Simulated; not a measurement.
Ideal-gas functions of `[NH2][GeH2][F]` at 800 K and 1 bar, from a frequency run at PBE0-D4/def2-TZVP.

Molar mass 109.65 g/mol, point group Cs (symmetry number 1), electronic degeneracy 1, moments of inertia 33.198, 81.483, 105.116 u Å². Harmonic wavenumbers (cm⁻¹, unscaled): 225, 248, 507, 507, 676, 693, 729, 816, 854, 920, 1583, 2193, 2202, 3578, 3675.

Use S(trans) = R[1.5 ln M + 2.5 ln T − 1.1517]; rotational temperatures θ = 24.2544 K / I; S(rot) = R[ln(√π/σ · √(T³/θAθBθC)) + 1.5]; for each mode x = 1.438777 ν̃/T, S = R[x/(eˣ − 1) − ln(1 − e⁻ˣ)] and H = RT x/(eˣ − 1); 1 cm⁻¹ = 0.0119627 kJ/mol; R = 8.31446 J/(mol·K).

Problem. By hand: the entropy, in J/(mol·K).

Solution. Translation 188.0. Rotation: θ = 0.7306, 0.2977, 0.2307 K, giving 113.0. Vibration, mode by mode: 15.89, 15.10, 9.36, 9.36, 7.18, 7.00, 6.63, 5.83, 5.52, 5.02, 1.95, 0.81, 0.80, 0.10, 0.09, in all 90.7. Electronic 0.0. Sum 391.7 J/(mol·K).

Problem. By hand: H − E and G − E in kJ/mol, counted from the electronic energy.

Solution. Zero-point energy ½ × 19406 × 0.0119627 = 116.1; thermal vibration 39.4; translation, rotation and pV give 4 RT = 26.6. H − E = 182.1 kJ/mol, and G − E = 182.1 − 800 × 391.7/1000 = -131.3 kJ/mol.

Vibration gives 23 % of the entropy. The sum counts one conformer and one mirror image; others add a mixing term.

Wall-clock times of runs on this molecule (7 atoms): PBE0-D4/def2-TZVP relaxation, 17 s; PBE0-D4/def2-TZVP vibrational analysis, 51 s. They ran on 2 threads of AMD EPYC 7R13. The hosts were shared with other jobs. The program was a development build.
